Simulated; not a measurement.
Consider the substitution at a C–Si bond: `[SiH3]C1B[SiH2][SiH2]1` + HCl → `ClC1B[SiH2][SiH2]1` + SiH₄.

Calculated with an electronic-structure code (gas phase, PBE0-D4/def2-TZVP geometries, no zero-point term in ΔE). CCSD(T)/CBS adds triple-zeta CCSD(T) − MP2 to the extrapolated MP2 energy (def2 sets, frozen cores). This one scheme is used for every species. DFT in def2-TZVPP. B3LYP here is the variant with VWN-RPA as its local correlation; programs differ in this.

```tsv
level	ΔE (kJ/mol)
PBE	74.5
B3LYP	70.5
MP2/def2-TZVPP	94.2
SCS-MP2/def2-QZVPP	87.3
```

(1) What does CCSD(T)/CBS give? (Estimate.)

Largest T1 diagnostic among the species: 0.015.

Results:

(1) The calculation gave: +89.5 kJ/mol. The listed levels differ from it by -15.0, -19.0, 4.7, -2.2 kJ/mol.

The D4 term adds +9.2 kJ/mol with B3LYP and +5.1 kJ/mol with PBE0; it sums over pairs of atoms, weighted by their polarisabilities, and B3LYP, whose exchange is more repulsive, gets the larger term. From PBE to PBE0 (25 % exact exchange), in def2-TZVPP and without D4, ΔE moves by +6.8 kJ/mol.

CCSD(T)/CBS has its own doubt, a few kJ/mol and more with outer-core shells, so smaller differences from it don't rank the levels.

Wall-clock times of runs on species here (2 to 14 atoms): PBE0-D4/def2-TZVPP single point (4 runs), 0.2 to 6 s each; CCSD(T)/def2-TZVPP single point (4 runs), 0.25 s to 18 min each. They ran on 2 to 4 threads of Arm Neoverse V1 (where recorded). Some hosts were shared, and the program was a development build.
